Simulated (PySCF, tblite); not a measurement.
Isomers of C7H15P, one GFN2-xTB conformer each. Single-point energies are computed at PBE0/pcSseg-1 (PySCF, gas phase, no added dispersion term), electronic only.

**Question.** Rank them by PBE0/pcSseg-1 energy, lowest first (kJ/mol).
A. `[CH2:1]=[C:2]([CH3:3])[P:4]([CH3:5])[CH:6]([CH3:7])[CH3:8]` with C1–C2–P4–C5 147°, C2–P4–C6–C7 66°
B. `[CH3:1][CH2:2][CH2:3][PH:4][CH:5]1[CH2:6][CH2:7][CH2:8]1` with C1–C2–C3–P4 179°, C2–C3–P4–C5 166°, C3–P4–C5–C6 -177°, P4–C5–C6–C7 -129°, C5–C6–C7–C8 11°, C6–C7–C8–C5 -11°, P4–C5–C8–C7 129°
C. `[CH2:1]=[P:2]([CH3:3])([CH3:4])[CH:5]1[CH2:6][CH2:7][CH2:8]1` with C1–P2–C5–C6 45°, P2–C5–C6–C7 -102°, C5–C6–C7–C8 -10°, C6–C7–C8–C5 10°, P2–C5–C8–C7 101°

**Answer.** A (0.0), B (29.5), C (149.9).

As drawn, the lowest has a C=C bond outside aromatic rings, which the highest lacks; the highest has a four-membered ring, which the lowest lacks. GFN2-xTB itself gives, in the same order: 38.4, 0.0, 136.6. GFN2-xTB puts CCCPC1CCC1 lowest instead; measured from each level's own lowest isomer, the values differ by up to 38.4 kJ/mol (C=C(C)P(C)C(C)C: 38.4 against 0.0).

**Question.** Which frontier levels, dipoles and rotational constants go with these structures?

**Answer.** 
| SMILES | HOMO (eV, PBE0/pcSseg-1) | LUMO (eV) | dipole (D) | A, B, C (MHz) |
| --- | --- | --- | --- | --- |
| C=C(C)P(C)C(C)C | -6.46 | 0.06 | 1.48 | 2191, 1303, 1046 |
| CCCPC1CCC1 | -6.77 | 0.87 | 1.30 | 4829, 679.9, 631.2 |
| C=P(C)(C)C1CCC1 | -5.18 | 0.85 | 3.16 | 2552, 1254, 1183 |

**Question.** What happens when harmonic zero-point energies from GFN2-xTB frequencies are added?

**Answer.** 
| SMILES | ZPE (kJ/mol) | electronic (kJ/mol) | with ZPE (kJ/mol) |
| --- | --- | --- | --- |
| C=C(C)P(C)C(C)C | 523.7 | 0.0 | 0.0 |
| CCCPC1CCC1 | 530.4 | 29.5 | 36.2 |
| C=P(C)(C)C1CCC1 | 517.3 | 149.9 | 143.6 |

The zero-point energies span 13.1 kJ/mol. The order is unchanged.

Wall time of the runs with 23 atoms in the input: PBE0/pcSseg-1 NMR shielding in PySCF (3 runs), 34 to 39 s each. They ran on one thread of various Arm Neoverse and Intel Xeon processors. The times give a sense of scale. The hosts were shared, so the times are rough.
